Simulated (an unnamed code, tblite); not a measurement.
Species of one formula, C$_{2}$H$_{7}$Ga (singlet), each relaxed with r2SCAN-D4/def2-SVP in the unnamed code.

The xTB rows come from tblite. Correlated methods freeze 11 core orbitals; core or outer-core shells of Ga are correlated, in sets that lack core-valence functions.

Other spin states weren't relaxed.

A: GaH2Et (C2H7Ga)

B: GaMe2H (C₂H₇Ga)

**Question.** Estimate which lies lowest at each level, and how far above it the others are (kJ/mol).

**Answer.** 
| level | A | B |
| --- | --- | --- |
| GFN1-xTB | 0.0 | 31.8 |
| GFN2-xTB | 0.0 | 1.7 |
| HF/STO-3G | 50.3 | 0.0 |
| HF/def2-TZVP | 40.8 | 0.0 |
| PBE-D4/def2-SVP | 38.3 | 0.0 |
| PBE-D4/def2-TZVP | 46.4 | 0.0 |
| r2SCAN-D4/def2-TZVP | 49.2 | 0.0 |
| r2SCANh-D4/def2-TZVP | 48.9 | 0.0 |
| PBE0-D4/def2-SVP | 39.0 | 0.0 |
| PBE0-D4/def2-TZVP | 45.9 | 0.0 |
| CAM-B3LYP-D4/def2-TZVP | 45.2 | 0.0 |
| PBE-QIDH/def2-TZVP | 48.8 | 0.0 |
| RPA@PBE/def2-TZVP | 47.3 | 0.0 |
| MP2/def2-TZVP | 53.8 | 0.0 |
| CCSD/def2-TZVP | 49.6 | 0.0 |
| CCSD(T)/def2-TZVP | 50.2 | 0.0 |
Point groups (tolerance 0.1 Å): A Cs, B not assigned.

The unnamed code was a development build.
